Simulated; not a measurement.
Basis sets compared for BeMe(C6F5) (C7H3BeF5). The state is a singlet with charge 0. Geometry r2SCAN-D4/def2-SVP. The program on 6 threads of AMD EPYC on a shared host; times are rough, and most runs start from earlier orbitals.

Cartesian coordinates in Å:
```
Be 0.9472 -1.5347 -0.2933
C 1.8196 -2.9226 -0.5863
H 1.1782 -3.8221 -0.6301
H 2.5771 -3.1197 0.1943
H 2.3662 -2.8846 -1.5465
C 0.0647 -0.1179 -0.0099
C -1.2862 -0.0067 -0.3469
F -1.9176 -1.0506 -0.9040
C -2.0316 1.1538 -0.1347
F -3.3158 1.2252 -0.4692
C -1.4004 2.2602 0.4431
F -2.0859 3.3739 0.6542
C -0.0492 2.1972 0.7996
F 0.5398 3.2547 1.3481
C 0.6497 1.0124 0.5657
F 1.9441 0.9814 0.9159
```

Binding counts from free atoms (Be singlet, C triplet, H doublet, F doublet) in the same basis, without a counterpoise term.

| level | functions | energy (Eh) | HOMO (eV) | LUMO (eV) | binding per atom (eV) | wall time |
| --- | --- | --- | --- | --- | --- | --- |
| PBE-D4/def2-SVP | 192 | -781.0810 | -6.11 | -2.22 | 5.13 | 5.5 s |
| PBE0-D4/def2-SVP | 192 | -781.0921 | -7.47 | -1.60 | 4.94 | 10 s |

Q: Estimate the rows for PBE-D4/def2-TZVP, PBE0-D4/def2-TZVP (with forces).

A: 
```tsv
level	functions	energy (Eh)	HOMO (eV)	LUMO (eV)	binding per atom (eV)	wall time
PBE-D4/def2-TZVP	409	-781.9935	-6.26	-2.33	5.02	14 s
PBE0-D4/def2-TZVP (with forces)	409	-782.0033	-7.49	-1.60	4.84	39 s
```
